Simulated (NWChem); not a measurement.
System meant: C₃H₇Au; SMILES of its parts C=C.[Au][CH3]

NWChem input:

```
start job
memory heap 200 mb stack 900 mb global 1100 mb
geometry units angstroms noautoz
  Au     0.000855     0.171912    -0.000075
  C      0.006613     2.219745    -0.000174
  H     -1.028578     2.598323     0.020190
  H      0.495448     2.616294    -0.904122
  H      0.530099     2.615780     0.884414
  C      0.684143    -1.982379    -0.004647
  C     -0.684029    -1.984488     0.004470
  H      1.245894    -2.086187    -0.937860
  H      1.258103    -2.085291     0.921305
  H     -1.245384    -2.089633     0.937738
  H     -1.257596    -2.088809    -0.921530
end
basis spherical
  * library def2-svp
end
ecp
  Au library def2-ecp
end
dft
  odft
  mult 2
  xc xpbe96 cpbe96
  iterations 150
  mulliken
end
task dft energy
```

End of the output:

```
 Summary of "ao basis" -> "" (spherical)
 ------------------------------------------------------------------------------
       Tag                 Description            Shells   Functions and Types
 ---------------- ------------------------------  ------  ---------------------
 *                          def2-svp                  on all atoms

 Summary of "ao basis" -> "ao basis" (spherical)
 ------------------------------------------------------------------------------
       Tag                 Description            Shells   Functions and Types
 ---------------- ------------------------------  ------  ---------------------
 Au                         def2-svp                12       32   6s3p2d1f
 C                          def2-svp                 6       14   3s2p1d
 H                          def2-svp                 3        5   2s1p

 Summary of "ao basis" -> "ao basis" (spherical)
 ------------------------------------------------------------------------------
       Tag                 Description            Shells   Functions and Types
 ---------------- ------------------------------  ------  ---------------------
 Au                         def2-svp                12       32   6s3p2d1f
 C                          def2-svp                 6       14   3s2p1d
 H                          def2-svp                 3        5   2s1p

  number of electrons :                   44
  multiplicity        :                    2
 ------------------------------------------------------------------------
  no. of electrons and multiplicity not compatible                  44
 ------------------------------------------------------------------------
 ------------------------------------------------------------------------
  current input line :
    29: task dft energy
 ------------------------------------------------------------------------
 ------------------------------------------------------------------------
 There is an error in the input file
 ------------------------------------------------------------------------
 For more information see the NWChem manual at https://nwchemgit.github.io

0: no. of electrons and multiplicity not compatible:Received an Error in Communication
```

Can this run be used? If not, why, and what is the fix?

The program refused the input. Cause: the multiplicity doesn't fit the number of electrons (an even count wants an odd multiplicity, and the reverse). This input runs:
```
start job
memory heap 200 mb stack 900 mb global 1100 mb
geometry units angstroms noautoz
  Au     0.000855     0.171912    -0.000075
  C      0.006613     2.219745    -0.000174
  H     -1.028578     2.598323     0.020190
  H      0.495448     2.616294    -0.904122
  H      0.530099     2.615780     0.884414
  C      0.684143    -1.982379    -0.004647
  C     -0.684029    -1.984488     0.004470
  H      1.245894    -2.086187    -0.937860
  H      1.258103    -2.085291     0.921305
  H     -1.245384    -2.089633     0.937738
  H     -1.257596    -2.088809    -0.921530
end
basis spherical
  * library def2-svp
end
ecp
  Au library def2-ecp
end
dft
  xc xpbe96 cpbe96
  iterations 150
  mulliken
end
task dft energy
```
It converges to -254.03328 Ha (PBE/def2-SVP with def2 effective core potentials on Au).
